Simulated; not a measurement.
Cm3+, configuration [Rn] 5f7.

Method: scalar-relativistic Kohn-Sham, Wu-Cohen GGA, spin-unpolarised, spherical densities, finite nucleus; Fermi nuclear charge, rms radius 5.8153 fm; computed with a radial shooting solver on a logarithmic mesh with Libxc functionals.

Energy parts (hartree):
part                       energy
total                 -31196.0098
kinetic                37326.8895
electron-nucleus      -79463.1203
Hartree                11447.4497
exchange-correlation    -507.2286

Orbitals (lengths in bohr, moments of r in powers of bohr; r(max) is where P^2 peaks; r(90%) holds 90 % of the orbital's charge):
orbital  occ.  eigenvalue (hartree)    r(max)  r(90%)
1s          2             -4730.261  0.007512  0.0238
2s          2             -900.0569   0.04520  0.0841
2p          6             -736.8592   0.03909  0.0830
3s          2             -231.1362    0.1283   0.204
3p          6             -186.2725    0.1321   0.215
3d         10             -149.7359    0.1082   0.203
4s          2             -61.10252    0.2849   0.427
4p          6             -46.46530    0.3065   0.467
4d         10             -32.57265    0.3092   0.495
4f         14             -18.17130    0.2662   0.505
5s          2             -14.60763    0.5852   0.864
5p          6              -9.97825    0.6522   0.983
5d         10              -5.33108    0.7311    1.17
5f          7              -1.12959    0.9169    1.91
6s          2              -2.93996     1.232    1.90
6p          6              -1.82743     1.478    2.37
6d          0              -0.84864     2.038    3.54
7s          0              -0.84908     2.849    4.35
7p          0              -0.60599     3.586    5.41

The highest occupied level is 5f at -30.738 eV. The electron density at the nucleus is 9.643e+06 e/bohr^3 (large components only). For comparison, the ionisation energy in NIST's Atomic Spectra Database is 37.7 eV (semi-empirical). In exact Kohn-Sham theory the highest level is minus the ionisation energy, but local and semilocal functionals leave it too shallow, through self-interaction and a potential that decays too fast; potentials with the right tail come closer. The density falls to 0.001 e/bohr^3 at r = 3.44 bohr. Summed over all electrons, <r^2> = 50.25 bohr^2, which gives a Langevin (diamagnetic) susceptibility term of -39.8 x 10^-6 cm^3/mol.

Beside tabulated values, note that spin-unpolarised runs miss the spin-polarisation part of the exchange energy of open shells, and scalar-relativistic runs lack spin-orbit coupling.

Run time: the calculation behind this needed 0.29 s on one thread (processor not recorded).
